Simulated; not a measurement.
A set of 12 reactions (redistribution), with CCSD(T)/CBS values in kJ/mol:

```tsv
reaction	ΔE
`C[S][Mg][SH]` + `N[SiH]([SiH3])O[SiH3]` → `C[S][Mg][O][SiH3]` + `N[SiH]([SiH3])S`	31.1
`N[SiH2]B(F)F` + `F[SiH2]Cl` → `FB(F)F` + `N[SiH2][SiH2]Cl`	-20.5
`ClBB[SeH]` + `[SiH3][SiH2]Cl` → `[SiH3][SiH2]BCl` + `ClB[SeH]`	12.4
`[CH3][AlH][TeH]` + `[SiH3]I` → `[SiH3][TeH]` + `[CH3][AlH][I]`	-10.4
`[CH3][Ge]([F])([F])[F]` + `C[S][GeH2][Cl]` → `[F][Ge]([F])([F])[Cl]` + `C[S][GeH2][CH3]`	47.8
`C[O][Ga]([OH])[SH]` + `[SiH3][CH2][GaH][Cl]` → `C[O][Ga]([OH])[CH2][SiH3]` + `[SH][GaH][Cl]`	-7.3
`C[O][Ge][NH2]` + `[CH3][W](=[NH])(=[NH])[Cl]` → `[CH3][Ge][NH2]` + `C[O][W](=[NH])(=[NH])[Cl]`	-7.4
`N[SiH2]N` + `N[SiH2]CO` → `N[SiH](N)O` + `C[SiH2]N`	-231.3
`F[SiH2]N[SiH2][SiH3]` + `CB(N)[SiH3]` → `CB(N)[SiH2][SiH3]` + `F[SiH2]N[SiH3]`	-11.7
`N[Si](O)(Cl)Br` + `[SiH3][SiH]1NCN1` → `O[Si]([SiH3])(Cl)Br` + `N[SiH]1NCN1`	-30.6
`C[S][Mg][SH]` + `[SiH3][O][Al]([Cl])[Cl]` → `[SiH3][O][Mg][SH]` + `C[S][Al]([Cl])[Cl]`	4.1
`C[SiH](O)[SiH2]O` + `O[SiH](F)N[SiH2]F` → `C[Si@H](O)N[Si@@H](O)F` + `O[SiH2][SiH2]F`	-4.2
```

Computed with an electronic-structure code on PBE0-D4/def2-TZVP structures; ΔE is electronic, products minus reactants. CCSD(T)/CBS is the MP2 limit (def2-TZVPP, def2-QZVPP) plus CCSD(T) − MP2 in def2-TZVPP, frozen cores. This one scheme is used for every species. DFT in def2-TZVPP. B3LYP here is the variant with VWN-RPA as its local correlation; programs differ in this. def2 core potentials past Kr. For Br, Ga, Ge, I, Mg, Se, Te, W outer-core shells are correlated without core-valence functions, which leaves a few kJ/mol of doubt a bond. Scalar relativity is left out up to krypton. One conformer a species, not always the lowest.

Q: Give the mean, mean absolute and largest difference (level minus CCSD(T)/CBS, kJ/mol) for: r2SCAN-D4, PBE0-D4, B3LYP-D4, ωB97M-V, B2PLYP, PBE, r2SCAN, HF/def2-TZVPP, MP2/def2-TZVPP, CCSD/def2-TZVPP, HF/def2-QZVPP, SCS-MP2/def2-QZVPP, MP2/CBS(def2), CCSD/CBS(def2). (Estimate.)

A: Computed: 
```csv
level,mean,mean absolute,largest
r2SCAN-D4,-0.7,2.3,-5.6
PBE0-D4,-0.2,3.6,-12.1
B3LYP-D4,1.1,3.2,8.4
ωB97M-V,1.1,1.9,7.1
B2PLYP,1.0,1.9,7.2
PBE,0.2,4.1,19.8
r2SCAN,-0.6,2.1,-4.6
HF/def2-TZVPP,4.0,6.6,21.8
MP2/def2-TZVPP,-0.9,2.3,-6.5
CCSD/def2-TZVPP,0.7,2.6,8.3
HF/def2-QZVPP,4.1,6.4,20.8
SCS-MP2/def2-QZVPP,0.5,1.7,4.2
MP2/CBS(def2),-1.0,2.3,-8.9
CCSD/CBS(def2),0.7,1.2,3.6
```

The largest T1 diagnostic in the set is 0.020, for `[CH3][W](=[NH])(=[NH])[Cl]` (customary mark 0.02).

CCSD(T)/CBS is a level of theory with its own doubt, and the functionals carry their triple-zeta basis error, so these figures describe this set and don't rank the functionals.

Wall-clock times of runs on species here (4 to 15 atoms): PBE0-D4/def2-TZVPP single point (47 runs), 0.35 to 17 s each on 2 to 4 threads, plus one NVIDIA H100 GPU for 5 of the runs; B97M-V/def2-TZVPP single point (37 runs), 0.65 to 26 s each on 2 to 4 threads, plus one NVIDIA H100 GPU for 3 of the runs; MP2/def2-QZVPP single point (39 runs), 3.3 to 58 s each on 2 to 4 threads, plus one NVIDIA H100 GPU for 8 of the runs; PBE0-D4/def2-TZVP vibrational analysis (35 runs), 5.5 s to 4.7 min each on 2 to 4 threads, plus one NVIDIA H100 GPU for 5 of the runs. They ran on various AMD EPYC, Arm Neoverse and Intel Xeon processors (where recorded). Some hosts and some GPUs were shared, and the program was a development build.
